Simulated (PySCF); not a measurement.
In(H)(F)2(OH2) (F2H3InO), SMILES O.[F][InH][F] (of its parts, which are bonded in the computed structure), neutral, multiplicity 1.

The structure is a stationary point at PBE0-D3(BJ)/def2-SVP. The def2 effective core potentials stand for the cores of In; spin–orbit coupling is left out.

The numbers are results of PySCF with C-PCM-B3LYP/def2-SVP, not measurements.

The values are the electrostatic part of the solvation free energy, E(continuum) − E(gas) at the gas-phase geometry, in a cavity of scaled van der Waals radii (PySCF's table); cavitation and dispersion terms are not included. A continuum can't describe solvent molecules that bind to the metal. In vacuum the orbital gap is 7.83 eV. The dipole moment in vacuum is 1.89 D.

Computed values in water (ε = 78.36), N,N-dimethylformamide (ε = 37.22), 2-propanol (ε = 19.26):
```tsv
solvent	ε	ΔG(elec) (kcal/mol)	dipole (D)	gap (eV)
water	78.36	-11.0	2.26	7.98
N,N-dimethylformamide	37.22	-10.9	2.26	7.98
2-propanol	19.26	-10.6	2.25	7.98
```
